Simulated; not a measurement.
**Reading a saddle point**

A first-order saddle point of CH₆GeOS, singlet, PBE0-D4/def2-TZVP, with one imaginary mode of 1214i cm⁻¹:

Ge1  (-0.202, 0.337, 1.469)
O2  (-0.450, 0.383, -0.437)
C3  (0.034, -0.666, -1.267)
S4  (1.052, 2.026, 1.121)
H5  (0.330, 1.315, -0.234)
H6  (-1.610, 0.472, 2.072)
H7  (0.389, -1.061, 1.743)
H8  (-0.574, -1.560, -1.119)
H9  (1.081, -0.897, -1.042)
H10  (-0.050, -0.348, -2.307)
(Å)

Computed with an electronic-structure code (basis: def2-TZVPP and def2-QZVPP); correlated methods freeze the cores. Filled d shells of the heavier atoms are correlated. The def2 sets are not built for correlating such inner shells, so the correlated values are less sure here. Extrapolation: Hartree–Fock as exp(−7.88 √X), correlation as X^−2.97.

Which contacts change along the imaginary mode, and what lies on either side? (Judge from chemistry; the calculation decides.)

Computed: The step is CH₆GeOS ([CH3][O][GeH2][SH]) → GeH₂S ([S][GeH2]) + CH₄O ([CH3][OH]) (still joined by a long Ge–O bond), with the molecules in contact on both sides. Shortening one way: O2–H5; lengthening the same way: Ge1–O2, S4–H5.
```json
{"pair": "O2–H5", "one side (Å)": "3.41", "saddle (Å)": "1.23", "other side (Å)": "0.98"}
{"pair": "Ge1–O2", "one side (Å)": "1.77", "saddle (Å)": "1.92", "other side (Å)": "2.12"}
{"pair": "S4–H5", "one side (Å)": "1.34", "saddle (Å)": "1.69", "other side (Å)": "2.60"}
```

Which side is lower, and how far does the saddle lie above each? (An estimate is asked for; the value comes from the calculation.)

The calculation gives: The side with Ge1–O2, S4–H5 short is lower by 84.0 kJ/mol; the saddle lies 120.7 kJ/mol above it and 36.7 kJ/mol above the other (CCSD(T) at an estimated basis limit (MP2 extrapolated from triple and quadruple zeta, plus CCSD(T) − MP2 in triple zeta); electronic energies).

No T1 diagnostic of these runs exceeds 0.014.

Labels in which every atom is bracketed show which atoms are joined, not bond orders.

For scale, one of the runs: CCSD(T)/def2-TZVPP, 236 basis functions, launched by `dft run in.yaml --threads 8 --pin off --events-out ev --progress --plain --max-ram 19148MiB`. Time: 19 s of wall clock on 8 CPU threads of an Intel Xeon 6975P-C; the host was shared. Peak host memory: 4.8 GiB.
